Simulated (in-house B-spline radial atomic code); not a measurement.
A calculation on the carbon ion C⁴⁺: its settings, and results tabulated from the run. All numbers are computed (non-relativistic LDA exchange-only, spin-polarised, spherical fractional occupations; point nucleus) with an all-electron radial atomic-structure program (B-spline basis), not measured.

Command:
```bash
python run_scf.py task.json out
```
Settings:
```
Z                6
configuration    1s2
hamiltonian      nr
method           lda,
spin_polarised   True
```

Output (hartree, bohr):
```
 radial grid: 35 intervals, B-splines of order 8, outer radius 6.383 bohr

 iter        energy (Eh)    residual
    1         -31.631810    1.50e-01
    2         -31.863976    1.75e-02
    3         -31.865641    7.90e-03
    4         -31.865982    3.56e-03
    5         -31.866068    3.52e-04
    6         -31.866069    1.78e-07
    7         -31.866069    2.73e-10

 total energy                       -31.86607
 kinetic                              31.8661
 electron-nucleus                    -67.7157
 Hartree                               6.9832
 exchange-correlation                 -2.9996

 orbital      occ     eigenvalue          <r>       <r^2>       <1/r>       r_max
 1s up      1.000       -12.9414     0.269866   0.0982666     5.64298      0.1747
 1s down    1.000       -12.9414     0.269866   0.0982666     5.64298      0.1747

 Slater integrals (Eh)
   F0(1s up,1s up)               3.491621
   F0(1s up,1s down)             3.491621
   F0(1s down,1s down)           3.491621
```

Cost: the run behind this took 0.02 s of wall time on one thread (processor not recorded).
